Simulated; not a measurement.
Effect of the nuclear size on the bohrium ion Bh9+, [Rn] 5f12. All-electron calculation, Dirac Kohn-Sham, PBE, spin-unpolarised, spherical densities, finite nucleus; open shells fill j = l - 1/2 first; Fermi nuclear charge, rms radius 5.97 fm. Program: a radial shooting solver on a logarithmic mesh with Libxc functionals. The rms radius is varied about that value; shifts are against it.

rms radius (fm) = 4.9817: total energy shift (eV) -502; density at nucleus (e/bohr^3) 2.605e+07; 1s1/2 shift (meV) -183000; 2s1/2 shift (meV) -36700; 5p1/2 shift (meV) -97.5; 6s1/2 shift (meV) -175; 6p1/2 shift (meV) -18.9; 6p3/2 shift (meV) 10.5; 7s1/2 (empty) shift (meV) -49.9
rms radius (fm) = 5.6627: total energy shift (eV) -159; density at nucleus (e/bohr^3) 2.345e+07; 1s1/2 shift (meV) -58000; 2s1/2 shift (meV) -11600; 5p1/2 shift (meV) -31.0; 6s1/2 shift (meV) -55.4; 6p1/2 shift (meV) -6.01; 6p3/2 shift (meV) 3.33; 7s1/2 (empty) shift (meV) -15.8
rms radius (fm) = 5.9733: total energy shift (eV) 0; density at nucleus (e/bohr^3) 2.244e+07; 1s1/2 shift (meV) 0.000; 2s1/2 shift (meV) 0.000; 5p1/2 shift (meV) 0.000; 6s1/2 shift (meV) 0.000; 6p1/2 shift (meV) 0.000; 6p3/2 shift (meV) 0.000; 7s1/2 (empty) shift (meV) 0.000
rms radius (fm) = 6.3138: total energy shift (eV) 176; density at nucleus (e/bohr^3) 2.144e+07; 1s1/2 shift (meV) 64300; 2s1/2 shift (meV) 12900; 5p1/2 shift (meV) 34.4; 6s1/2 shift (meV) 61.3; 6p1/2 shift (meV) 6.68; 6p3/2 shift (meV) -3.69; 7s1/2 (empty) shift (meV) 17.5
rms radius (fm) = 6.9947: total energy shift (eV) 533; density at nucleus (e/bohr^3) 1.971e+07; 1s1/2 shift (meV) 195000; 2s1/2 shift (meV) 38900; 5p1/2 shift (meV) 105; 6s1/2 shift (meV) 185; 6p1/2 shift (meV) 20.3; 6p3/2 shift (meV) -11.2; 7s1/2 (empty) shift (meV) 52.9

Slopes of the eigenvalues against <r^2> in GHz/fm^2, as finite differences over the two radii next to the reference (eigenvalue slopes, not the field-shift constants of lines): 1s1/2 3790000, 2s1/2 760000, 5p1/2 2030, 6s1/2 3620, 6p1/2 394, 6p3/2 -218, 7s1/2 (empty) 1030.

Timing: 5 timed runs behind this took 0.18 s of wall time each, on one thread of Arm Neoverse V2. The hosts were shared, so the times are rough.
